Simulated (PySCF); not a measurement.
C2H6ClFO2Si

The system: C2H6ClFO2Si, a molecule drawn to mimic a surface site (built as: Si site whose three back bonds go to Cl, OCH3, OCH3; end group F); neutral, singlet. The structure, one conformer, was relaxed in the gas phase by PBE0-D3(BJ)/def2-SVP. No frequency run checks that it is a minimum.

SMILES: CO[Si](F)(Cl)OC

```xyz
13

Si   -0.055    1.445    0.020
Cl   -0.673    3.009   -1.126
O    -0.765    0.046   -0.430
C    -2.148   -0.206   -0.489
O     1.556    1.302   -0.112
C     2.319    0.228    0.389
F    -0.483    1.777    1.539
H    -2.300   -1.212   -0.905
H    -2.608   -0.167    0.512
H    -2.660    0.522   -1.142
H     3.359    0.364    0.061
H     2.302    0.204    1.491
H     1.950   -0.738    0.007
```
Atoms count from 1 in this order.

Shieldings: GIAO PBE0/pcSseg-1. Shifts are against computed references at the same level: C TMS (σ 184.4 ppm), H TMS (σ 31.27 ppm), Si TMS (σ 352.0 ppm). Core levels by delta-SCF with SCAN, pcX-2 on the ionised atom and pcseg-1 elsewhere, spin-free X2C (2p3/2 is the spin-free 2p value less a third of a first-order spin-orbit splitting); from the vacuum level, for chosen atoms.

Problem. Give the shieldings and core levels atom by atom.

Solution. 
```csv
atoms,bonded to,σ (ppm),δ (ppm),core level (eV)
Si1,1 Cl + 1 F + 2 O,413.1,-61.1,2p3/2 109.35
Cl2,1 Si,934.1,-,2p3/2 206.42
O3,1 C + 1 Si,294.0,-,1s 538.85
C4,1 O + 3 H,132.1,52.3,-
O5,1 C + 1 Si,298.1,-,1s 538.85
C6,1 O + 3 H,131.1,53.3,-
F7,1 Si,310.7,-,1s 692.70
H8 H9 H10,1 C,27.58,3.68,-
H11 H12 H13,1 C,27.53,3.74,-
```

Values are those of this one static structure, with the three H of a rotating XH3 group averaged; atoms that internal rotation interchanges would show their mean in an NMR spectrum.

Problem. By CAM-B3LYP/def2-SVPD (TDDFT singlets, Tamm-Dancoff triplets, ionisation by delta-SCF), where does absorption start, and what does vertical ionisation take?

Solution. The lowest singlet lies at 8.07 eV (f 0.003), the strongest of the first 6 at 8.63 eV (f 0.036), the lowest triplet at 7.79 eV; vertical ionisation takes 11.18 eV.

Cost: 3 timed runs behind this (inputs of 13 atoms) took 29 s to 5.1 min of wall time each, on one thread of Arm Neoverse V1. For example: PBE0/pcSseg-1 NMR shielding, 29 s; TDDFT CAM-B3LYP/def2-SVPD, 5.1 min. Each time covers all that its run computed. The hosts were shared, so the times are rough.
